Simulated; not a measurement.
FRb, charge -1, doublet, at a GFN2-xTB geometry (such geometries of metal compounds can be far from the true shape) (a state made from the parent by changing its charge; the spin is typed, not shown lowest) (core potentials on Rb) (a gas-phase anion, which may not be bound at this level).

The input:
Input:
```yaml
crystal:
  periodic: [false, false, false]
  atoms:
    - {symbol: Rb, position_ang: [-0.00000000, -0.00000000, -0.65709383]}
    - {symbol: F, position_ang: [0.00000000, 0.00000000, 2.70138576]}
basis:
  gaussian:
    orbitals: def2-SV_P_.json
hamiltonian:
  xc: b3lyp
total_charge: -1
magnetization: {spin_polarized: true, initial_magnetization: 1}
```
The basis file holds def2-SV(P) in the JSON format of the Basis Set Exchange.

What does this run give for the total energy, <S^2>, number of basis functions?


| Property | Value |
|---|---|
| total energy | -123.8759 Eh |
| <S^2> | 0.750 |
| number of basis functions | 38 |

A gas-phase anion may not be bound at this level; its values then depend on the basis.
